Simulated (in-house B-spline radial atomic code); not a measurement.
Successive ionisation energies of californium; each step leads to the configuration of the next row (after the last: [Ne] 3s2 3p4). NIST's values go from ground level to ground level; the uncertainty of those that are theory runs from under 0.1 % in few-electron ions to several per cent in heavy many-electron ones. Computed with a B-spline radial code for spherical atoms: non-relativistic Hartree-Fock, average of the configuration, point nuclei.

This level leaves out relativity, spin-orbit splitting included, which matters for heavy ions.

| ion | configuration | ionisation energy (eV) | tabulated value (eV) | computed minus tabulated (eV) | highest orbital | largest mean radius (bohr) |
| --- | --- | --- | --- | --- | --- | --- |
| Cf76+ | [Ar] 3d4 | 9877.0 | 10140 | -263 | 3d | 0.15157 |
| Cf77+ | [Ar] 3d3 | 10068.3 | 10330 | -262 | 3d | 0.15102 |
| Cf78+ | [Ar] 3d2 | 10261.1 | 10550 | -289 | 3d | 0.15047 |
| Cf79+ | [Ar] 3d1 | ? | ? | ? | ? | ? |
| Cf80+ | [Ne] 3s2 3p6 | ? | ? | ? | ? | ? |
| Cf81+ | [Ne] 3s2 3p5 | 11129.8 | 11470 | -340 | 3p | 0.14898 |

Problem. Fill in the row of Cf79+.

Solution. ionisation energy (eV): 10455.4; tabulated value (eV): 10740; computed minus tabulated (eV): -285; highest orbital: 3d; largest mean radius (bohr): 0.14992.

Problem. Fill in the row of Cf80+.

Solution. ionisation energy (eV): 10964.5; tabulated value (eV): 11300; computed minus tabulated (eV): -336; highest orbital: 3p; largest mean radius (bohr): 0.14938.

Cost: 7 timed runs behind this took 0.03 to 0.05 s of wall time each (median 0.05 s), on one thread (processor not recorded).
